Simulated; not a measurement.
Isolated molecules relaxed with PBE0-D4/def2-TZVP; ΔE leaves out vibrations. CBS: MP2 limit from def2 TZ/QZ plus the TZ coupled-cluster correction, frozen cores. This one scheme is used for every species. Functionals use def2-TZVPP. HSE06 is defined as in plane-wave codes. Each species was taken in one conformer, which may not be the lowest. Close contacts that the SMILES don't draw, and that count in the energies: F···Al 2.04 Å in `[OH][AlH][S]BF`.

Reaction (ligand exchange at the Al–C bond): `N#[C][AlH][OH]` + `FBS` → `[OH][AlH][S]BF` + `C#N`

`N#[C][AlH][OH]`:

```xyz
6

N    -1.205    0.879    2.355
C    -0.783    0.551    1.333
Al   -0.150    0.037   -0.416
O     1.335   -0.748   -0.401
H    -0.994    0.353   -1.700
H     1.798   -1.072   -1.172
```

`FBS`:

```xyz
5

F     0.845    1.203   -1.016
B     0.202    0.491   -0.107
S    -0.155   -1.226   -0.483
H    -0.118    1.004    0.923
H    -0.773   -1.472    0.683
```

`[OH][AlH][S]BF`:

```xyz
8

O     1.712    1.074    0.648
Al    0.059    0.728    0.683
S    -1.045    0.593   -1.307
B    -0.858   -1.086   -0.855
F    -0.155   -1.269    0.354
H     2.258    1.057   -0.135
H    -0.754    0.989    1.997
H    -1.217   -2.085   -1.384
```

`C#N`:

Cartesian coordinates in Å:
```
C -0.025 0.002 0.002
N 1.113 -0.087 -0.085
H -1.088 0.085 0.083
```

Problem. Is it downhill or uphill in electronic energy at CCSD(T)/CBS, and by how much? (An estimate is asked.)

Solution. The program gave: Downhill: ΔE = -0.61 eV.

Problem. What do these levels give: LDA (SPW92), r2SCANh-D4, ωB97M-V, PBE0, HSE06, RPA@PBE/def2-TZVPP? (An estimate is asked.)

Solution. Computed: LDA (SPW92) -0.67, r2SCANh-D4 -0.60, ωB97M-V -0.57, PBE0 -0.54, HSE06 -0.54, RPA@PBE/def2-TZVPP -0.50 eV.

Largest T1 diagnostic among the species: 0.014.

In def2-TZVPP, CCSD(T) changes the Hartree–Fock value by −0.24 eV (the triples alone add −0.04 eV) and MP2 changes it by −0.29 eV. Leaving LDA and LC-ωPBE aside and taking each functional with its dispersion term where it has one, the values, not all of them listed here, spread over 0.15 eV, from r2SCAN0-D4 to BLYP-D4. LDA lies −0.15 eV from PBE without D4.

Wall times of runs on species here (3 to 8 atoms): BLYP-D4/def2-TZVPP single point (4 runs), 0.3 to 3.5 s each; r2SCAN0-D4/def2-TZVPP single point (4 runs), 0.55 to 8 s each; LC-wPBE/def2-TZVPP single point (2 runs), 3.3 to 3.9 s each; B97M-V/def2-TZVPP single point (4 runs), 0.85 to 16 s each; PBE0-D4/def2-TZVP relaxation (4 runs), 1.3 to 62 s each; PBE0-D4/def2-TZVP vibrational analysis (4 runs), 3.6 s to 2.9 min each. They ran on 2 threads of Arm Neoverse V1 or Intel Xeon at 2.5 GHz (where recorded). Some hosts were shared, so the times are rough. The program was a development build.
